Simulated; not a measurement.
`COB(N)F` + HCl → `NB(F)Cl` + CH₃OH  (ligand exchange at a B–O bond)

Computed with an electronic-structure code on PBE0-D4/def2-TZVP structures; ΔE is electronic, products minus reactants. CCSD(T)/CBS adds triple-zeta CCSD(T) − MP2 to the extrapolated MP2 energy (def2 sets, frozen cores). This one scheme is used for every species. Functionals use def2-TZVPP. B3LYP here is the variant with VWN-RPA as its local correlation; programs differ in this. Each species was taken in one conformer, which may not be the lowest.

```
             level  ΔE (kJ/mol)
         r2SCAN-D4         35.6
          B3LYP-D4         39.1
    MP2/def2-TZVPP         35.9
SCS-MP2/def2-TZVPP         38.1
CCSD(T)/def2-TZVPP         40.0
     HF/def2-QZVPP         46.3
SCS-MP2/def2-QZVPP         37.4
      HF/CBS(def2)         46.4
```

Task: What does CCSD(T)/CBS give? (Estimate.)

Result: The calculation gave: +38.3 kJ/mol. The listed levels differ from it by -2.7, 0.8, -2.4, -0.2, 1.7, 8.0, -0.9, 8.1 kJ/mol.

Largest T1 diagnostic among the species: 0.011.

From PBE to PBE0 (25 % exact exchange), in def2-TZVPP and without D4, ΔE moves by +3.3 kJ/mol. In def2-TZVPP, CCSD(T) changes the Hartree–Fock value by −5.7 kJ/mol (the triples alone add −1.7 kJ/mol) and MP2 changes it by −9.8 kJ/mol.

CCSD(T)/CBS has its own doubt, a few kJ/mol and more with outer-core shells, so smaller differences from it don't rank the levels.

Wall times of runs on species here (2 to 10 atoms): PBE0-D4/def2-TZVPP single point (4 runs), 0.2 to 4.3 s each; r2SCAN-D4/def2-TZVPP single point (4 runs), 0.6 to 6.5 s each; MP2/def2-QZVPP single point, 21 s; PBE0-D4/def2-TZVP vibrational analysis (3 runs), 1.5 to 89 s each. They ran on 2 threads of AMD EPYC 7R13 (where recorded). Some hosts were shared, so the times are rough. The program was a development build.
